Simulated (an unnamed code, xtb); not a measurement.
One start relaxed at several levels (xtb for GFN2-xTB, else the unnamed code in def2-TZVP with def2 ECPs; the unnamed code runs restricted): WF6, start shape: trigonal prismatic.

```xyz
7

W      0.0000     0.0000     0.0000
F      0.3730     2.2553    -0.1312
F     -0.9113     0.6062     2.0112
F      1.9310     0.0905     1.2273
F     -0.5554     0.2873    -2.2027
F     -1.8398    -1.3619    -0.0603
F      1.0025    -1.8776    -0.8442
```
Charge 0, spin multiplicity 1.

The start has about D3h symmetry, which a relaxation tends to keep; saddle points are then followed down their imaginary modes, and whether a run stops on one can hang on numerical noise. Bonds are judged by distance (1.2 times the sum of covalent radii, 1.32 for bridging hydrogen, 1.5 where pieces are held stiffly; atoms across a flat four-ring of two O, N, S or halogen bridges, and doubly bridged s-block atoms, are not joined).

```json
[
 {"level": "GFN2-xTB", "first stationary point": "first-order saddle, 65i cm⁻¹", "lowering from it (kcal/mol)": "7.6", "final structure": "same bonds, octahedral", "point group": "Oh", "F–W bonds (Å)": "1.837", "lowest mode (cm⁻¹)": "100", "rough cost (core-s, shared machine)": "-"},
 {"level": "PBE", "first stationary point": "first-order saddle, 102i cm⁻¹", "lowering from it (kcal/mol)": "15.2", "final structure": "same bonds, octahedral", "point group": "Oh", "F–W bonds (Å)": "1.858", "lowest mode (cm⁻¹)": "134", "rough cost (core-s, shared machine)": "200"},
 {"level": "B3LYP (VWN5)", "first stationary point": "___", "lowering from it (kcal/mol)": "___", "final structure": "same bonds, octahedral", "point group": "Oh", "F–W bonds (Å)": "___", "lowest mode (cm⁻¹)": "___", "rough cost (core-s, shared machine)": "500"}
]
```

### Question
Estimate the withheld B3LYP (VWN5) entries.

### Answer

- B3LYP (VWN5), first stationary point: first-order saddle, 105i cm⁻¹
- B3LYP (VWN5), lowering from it (kcal/mol): 15.8
- B3LYP (VWN5), F–W bonds (Å): 1.846
- B3LYP (VWN5), lowest mode (cm⁻¹): 136

Spin–orbit coupling is left out, which matters for heavy atoms.
